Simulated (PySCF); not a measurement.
Ga(H)2(Me)(PH3) (CH₈GaP), SMILES P.[CH3][GaH2] (of its parts, which are bonded in the computed structure), neutral, multiplicity 1. Atoms are numbered in the order given.

```xyz
11

Ga    -0.4789    -0.6326     0.0000
H     -1.2921    -0.5672     1.3494
H     -1.2921    -0.5672    -1.3494
C      1.3090    -1.4928     0.0000
H      1.1737    -2.5879     0.0000
H      1.8995    -1.2396    -0.8950
H      1.8995    -1.2396     0.8950
P      0.2237     1.8192     0.0000
H      1.0104     2.3252     1.0691
H      1.0104     2.3252    -1.0691
H     -0.7735     2.8298     0.0000
```
Charge 0, spin multiplicity 1.

Coordinates come from a r2SCAN-D4/def2-SVP optimisation. The structure was generated by enumeration; whether it is a known compound was not checked.

These are KT2/pcSseg-1 run with PySCF values and carry that method's errors.

GIAO shieldings, no solvent; atoms alike by connectivity are averaged. δ = σ(ref) − σ: ¹H against TMS (σ = 31.47 ppm); ¹³C against TMS (σ = 185.1 ppm); ³¹P against PH3 (σ = 597.6 ppm), references at their B3LYP-D3(BJ)/def2-TZVP geometries, non-relativistic.

```tsv
nucleus	atoms	count	δ (ppm)
¹H	H2, H3	2	4.63
¹H	H9, H10, H11	3	3.52
¹H	H5, H6, H7	3	0.10
¹³C	C4	1	-8.0
³¹P	P8	1	59.9
```
